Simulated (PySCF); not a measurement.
## Ions at one geometry of [Ra(PH3)]2+

PySCF 2.14.0, RKS PBE0, Ra CRENBL with ECP78, P def2-SVP, H def2-SVP; non-relativistic Hamiltonian with scalar-relativistic core potentials where named; density fitting; no spin-orbit coupling; singlets restricted, open shells unrestricted. The geometry is relaxed for charge +2, singlet, vacuum:

```xyz
5

Ra    0.0000    0.0000   -0.4729
P     0.0000    0.0000    2.9053
H     1.2557    0.0000    3.5654
H    -0.6279    1.0875    3.5654
H    -0.6279   -1.0875    3.5654
```

Energies count from the relaxed state; an electron taken off or put on is at rest in vacuum. Charges and spins are Mulliken's.

```csv
state,energy (eV),spin squared,charge on Ra1 (e),spin on Ra1 (e),dipole about the centre of mass (D)
"charge +2, singlet, vacuum",0.00,0.00,1.80,0.00,0.85
"charge +3, doublet, vacuum",19.17,0.75,1.97,0.03,11.91
```

**Question.** What does the state charge +1, doublet, vacuum give?

**Answer.** energy (eV) -8.97, spin squared 0.75, charge on Ra1 (e) 0.87, spin on Ra1 (e) 0.99, dipole about the centre of mass (D) 2.21.

With an electron taken off (doublet) the charges change, summed by element, by Ra +0.17 e, P +0.44 e, H +0.39 e. The vertical ionisation energy is 19.17 eV, against −ε(HOMO) = 16.73 eV of the relaxed state. The level lies 2.4 eV too high, as is usual for semilocal functionals and global hybrids, which keep a self-interaction error.

With an electron put on (doublet) the charges change, summed by element, by Ra -0.93 e, P +0.06 e, H -0.13 e. The vertical electron affinity is 8.97 eV, against −ε(LUMO) = 10.37 eV of the relaxed state.

Open shells may have lower solutions than those found.

Timing: 5 timed runs behind this (inputs of 5 atoms) took 0.8 to 10 s of wall time each (median 3.4 s), on 2 threads of Arm Neoverse V2. The hosts were shared, so the times are rough.
